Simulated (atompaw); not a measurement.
## Pseudopotential generation for samarium (Sm): PAW (atompaw), PBE, scalar-relativistic.

atompaw 4.2.0.5 input, output lines left out:

```
Sm 62
GGA-PBE scalarrelativistic loggrid 2001 logderivrange -6 5 276
6 6 5 4 0 0
6 0 1
6 1 0
5 2 0
4 3 6
0 0 0
c
c
c
c
v
v
c
c
c
v
v
c
c
v
v
3
3.00 2.85 2.95 2.00
n
n
y
4.35
n
y
0.05
n
custom rrkj gramschmidtortho sinc
4 0 troulliermartins
2.35
1.85
2.55
3.00
3.00
3.00
1.60
1.60
```

All-electron outer shells of the reference configuration (PBE, scalar-relativistic, ld1.x):

| shell | level (eV) | outermost node (bohr) | outermost maximum (bohr) |
| --- | --- | --- | --- |
| 4p | -253.55 | 0.30 | 0.56 |
| 4d | -134.88 | 0.28 | 0.59 |
| 5s | -49.43 | 0.69 | 1.27 |
| 5p | -29.37 | 0.74 | 1.43 |
| 4f | -8.56 | – | 0.61 |
| 6s | -8.42 | 1.69 | 3.44 |
| 5d | -7.20 | 0.84 | 2.09 |
| 6p | -5.31 | 2.02 | 4.36 |

(1) Does the generator finish with these settings?

Results:

(1) No. atompaw 4.2.0.5 stopped with "atompaw: The overlap operator has at least one negative eigenvalue!": the overlap operator built from these waves and projectors is not positive definite.

Cost: the atompaw run behind this lasted 14 s of wall time on one thread (processor not recorded).
